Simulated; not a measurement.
Results of a calculation; reference values are marked as such.
The mean radii <r> (bohr) of the occupied orbitals of an atom or ion are listed with their occupations. Level of theory: scalar-relativistic Kohn-Sham, BLYP, spin-polarised, spherical densities, point nucleus (a radial shooting solver on a logarithmic mesh with Libxc functionals).

| orbital | occ. | <r> |
|---|---|---|
| 1s | 2 | 0.01118 |
| 2s | 2 | 0.04696 |
| 2p | 6 | 0.04576 |
| 3s | 2 | 0.1218 |
| 3p | 6 | 0.1295 |
| 3d | 10 | 0.1187 |
| 4s | 2 | 0.2609 |
| 4p | 6 | 0.2876 |
| 4d | 10 | 0.2970 |
| 4f | 14 | 0.2851 |
| 5s | 2 | 0.5240 |
| 5p | 6 | 0.5998 |
| 5d | 10 | 0.6882 |
| 6s | 2 | 1.136 |
| 6p | 6 | 1.443 |
| 5f | 14 | 0.9369 |
| 7s | 2 | 2.824 |

Name the element and its charge. Open shells, if any, are filled with parallel spins first.

Answer. Z = 104, rutherfordium, charge +2: Rf2+ in [Rn] 5f14 7s2. The 1s radius gives Z: for a bare nucleus <r> = (2 gamma + 1)/(2Z) with gamma = sqrt(1 - (Z/c)^2), 0.01107 bohr for Z = 104, and screening makes it slightly larger (0.01118 here). The occupations add up to 102, and the charge is Z minus that.

The calculation behind this took 0.53 s on one thread (processor not recorded).
